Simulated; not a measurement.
Reactions of BBrH4OSi, SMILES `BO[SiH2]Br`.

Isolated molecules relaxed with PBE0-D4/def2-TZVP; ΔE leaves out vibrations. CBS: MP2 limit from def2 TZ/QZ plus the TZ coupled-cluster correction, frozen cores. This one scheme is used for every species, atoms too. DFT in def2-TZVPP. No spin–orbit coupling; open shells (•) take unrestricted orbitals. Spin–orbit coupling would lower the free atoms: a little for B, O, Si; clearly for Br. Bonds to Br are less sure, by a few kJ/mol each and by 10 to 20 or more in all where they break to atoms, as the def2 sets lack core-valence functions. Scalar relativity is left out up to krypton. One conformer a species, not always the lowest.

```csv
reaction,CCSD(T)/CBS(def2) (kJ/mol)
`BO[SiH2]Br` + `OBF` → `OB(F)[SiH2]Br` + `BO`,?
`BO[SiH2]Br` → `BO` + `[SiH]Br`,?
`BO[SiH2]Br` + `[SiH3]S` → `BO[SiH2]S[SiH3]` + HBr,27
`BO[SiH2]Br` + `C#CO` → `C#CO[SiH2]Br` + `BO`,-3
`BO[SiH2]Br` + `OCF` → `FCO[SiH2]Br` + `BO`,-5
`BO[SiH2]Br` + `[NH2][AlH2]` → `[AlH2][NH][SiH2]Br` + `BO`,20
`BO[SiH2]Br` + H₂ → `BO[SiH3]` + HBr,?
`BO[SiH2]Br` + HCl → `Cl[SiH2]Br` + `BO`,-5
`BO[SiH2]Br` → B• + Br• + 4 H• + O• + Si•,2805
`BO[SiH2]Br` + H₂ → `[SiH3]Br` + `BO`,71
```

**Question.** Fill in the missing values. (An estimate is asked.)

**Answer.** The program gave: `BO[SiH2]Br` + `OBF` → `OB(F)[SiH2]Br` + `BO`: +108.9 kJ/mol; `BO[SiH2]Br` → `BO` + `[SiH]Br`: +281.5 kJ/mol; `BO[SiH2]Br` + H₂ → `BO[SiH3]` + HBr: +82.6 kJ/mol.

Largest T1 diagnostic: 0.014, for B•.

Wall-clock times of runs on species here (2 to 12 atoms): PBE0-D4/def2-TZVPP single point (19 runs), 0.05 to 4.7 s each; CCSD(T)/def2-TZVPP single point (19 runs), 0.1 s to 4 min each; PBE0-D4/def2-TZVP relaxation (19 runs), 0.15 s to 1.7 min each; PBE0-D4/def2-TZVP vibrational analysis (17 runs), 0.15 s to 2.6 min each. They ran on 2 to 4 threads of various AMD EPYC, Arm Neoverse and Intel Xeon processors (where recorded). Some hosts were shared, and the program was a development build.
